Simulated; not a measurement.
`[CH3][In]([Cl])[SeH]` → `[CH2]` (triplet) + `[Cl][InH][SeH]` at 500 K and 1 bar (formal loss of a carbene).

Gas-phase electronic energies from the program, PBE0-D4/def2-TZVP geometries. CCSD(T)/CBS adds triple-zeta CCSD(T) − MP2 to the extrapolated MP2 energy (def2 sets, frozen cores). This one scheme is used for every species. Triplets are unrestricted, without spin–orbit coupling. Elements past krypton have def2 core potentials. For In, Se outer-core shells are correlated without core-valence functions, which leaves a few kJ/mol of doubt a bond. Scalar relativity is left out up to krypton. Each species was taken in one conformer, which may not be the lowest.

```tsv
species	CCSD(T)/CBS energy (Eh)	H − E (kJ/mol)	S (J/(mol·K))
`[CH3][In]([Cl])[SeH]`	-3090.85366	164.2	458.4
`[CH2]` (triplet)	-39.09499	62.7	213.9
`[Cl][InH][SeH]`	-3051.57859	74.4	384.8
```

H − E and S are ideal-gas, rigid-rotor, harmonic terms from PBE0-D4/def2-TZVP, for one conformer and one mirror image of each species, with the whole ground term of open shells counted as degenerate. 1 Eh = 2625.50 kJ/mol, R = 8.31446 J/(mol·K).

Problem. By hand: ΔE, ΔH, ΔS and ΔG.

Solution. ΔE = (-39.09499) + (-3051.57859) − (-3090.85366) = 0.18008 Eh = 472.8 kJ/mol. Δ(H − E) = 62.7 + 74.4 − 164.2 = -27.1, so ΔH = 445.7 kJ/mol. ΔS = 213.9 + 384.8 − 458.4 = 140.3 J/(mol·K). ΔG = 445.7 − 500 × (140.3)/1000 = 375.5 kJ/mol.

Problem. By hand: the equilibrium constant, and the temperature at which ΔG would vanish if ΔH and ΔS stayed fixed.

Solution. log₁₀ K = −ΔG/(RT ln 10) = -39.2. ΔG = 0 at ΔH/ΔS = 3177 K, far beyond where these terms or the molecules hold.

The number of gas molecules changes by +1, which sets the sign of ΔS. A doubt of 5 kJ/mol in ΔE shifts log₁₀ K by 0.5 here. Other conformers and mirror images would add mixing entropy, several J/(mol·K) or more a flexible species. Modes under 60 cm⁻¹, often nearly free rotors, make the harmonic entropy too high. A triplet takes part, so the spin changes. These are equilibria of isolated gas molecules and say nothing of rates. Largest T1 diagnostic: 0.012 (customary marks: 0.02 for closed shells, 0.045 for open ones).

Wall times of runs on species here (3 to 8 atoms): PBE0-D4/def2-TZVP relaxation (3 runs), 2.4 to 37 s each; PBE0-D4/def2-TZVP vibrational analysis (3 runs), 1.9 s to 2.4 min each. They ran on 2 to 4 threads of AMD EPYC 7R13 or Arm Neoverse V1 (where recorded). Some hosts were shared, and the program was a development build.
